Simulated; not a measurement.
Reaction (redistribution): `C[SiH2][NH][AlH2]` + `BC` → `C[SiH2]C` + `B[NH][AlH2]`

Gas-phase electronic energies from the program, PBE0-D4/def2-TZVP geometries. CCSD(T)/CBS is the MP2 limit (def2-TZVPP, def2-QZVPP) plus CCSD(T) − MP2 in def2-TZVPP, frozen cores. This one scheme is used for every species. Functionals use def2-TZVPP. Each species was taken in one conformer, which may not be the lowest.

`C[SiH2][NH][AlH2]`:

Cartesian coordinates in Å:
```
C 0.791 -1.608 0.955
Si -0.400 -0.179 0.792
N -0.594 0.352 -0.844
Al -0.208 1.930 -1.573
H 0.884 -1.915 2.001
H 0.446 -2.474 0.384
H 1.784 -1.335 0.589
H -1.710 -0.598 1.372
H 0.100 0.996 1.556
H -1.003 -0.336 -1.464
H -0.524 2.122 -3.113
H 0.433 3.045 -0.654
```

`BC`:

Z-matrix (Å, degrees):
```
C
B 1 1.548
H 1 1.091 2 115.2
H 1 1.105 2 103.3 3 -114.8
H 1 1.091 2 115.2 3 130.4
H 2 1.199 1 120.9 3 -157.0
H 2 1.199 1 120.9 3 26.7
```

`C[SiH2]C`:

```xyz
11

C     1.073    0.746    0.890
Si   -0.040    0.433   -0.582
C    -1.037   -1.136   -0.365
H     1.652    1.662    0.756
H     1.777   -0.079    1.029
H     0.487    0.848    1.807
H     0.788    0.329   -1.818
H    -0.964    1.589   -0.761
H    -0.381   -2.003   -0.253
H    -1.684   -1.312   -1.228
H    -1.670   -1.076    0.524
```

`B[NH][AlH2]`:

Z-matrix (Å, degrees):
```
B
N 1 1.403
H 1 1.201 2 118.6
H 1 1.200 2 120.9 3 180.0
Al 2 1.803 1 124.4 3 -0.0
H 2 1.012 1 115.8 3 -180.0
H 5 1.577 2 118.3 1 0.1
H 5 1.583 2 117.1 1 -179.8
```

```csv
species,r2SCAN-D4 energy (Eh)
`C[SiH2][NH][AlH2]`,-629.59650
`BC`,-65.91263
`C[SiH2]C`,-370.49456
`B[NH][AlH2]`,-325.04010
```

(1) Work out ΔE.

Largest T1 diagnostic among the species: 0.012.

Results:

(1) ΔE = (-370.49456) + (-325.04010) − (-629.59650) − (-65.91263) = -0.02553 Eh = -0.69 eV. CCSD(T)/CBS gives -0.68 eV.

In def2-TZVPP, CCSD(T) changes the Hartree–Fock value by −0.08 eV (the triples alone add −0.02 eV) and MP2 changes it by −0.08 eV.

Wall times of runs on species here (7 to 12 atoms): PBE0-D4/def2-TZVPP single point (4 runs), 1.3 to 2.8 s each on 2 to 4 threads; CCSD(T)/def2-QZVPP single point, 6.5 s on one NVIDIA H100 GPU, with 2 threads; MP2/def2-QZVPP single point (3 runs), 8.5 to 21 s each on 2 to 4 threads; PBE0-D4/def2-TZVP vibrational analysis (3 runs), 38 to 87 s each on 2 threads. They ran on Arm Neoverse V1 or Arm Neoverse V2 (where recorded). Some hosts and some GPUs were shared, and the program was a development build.
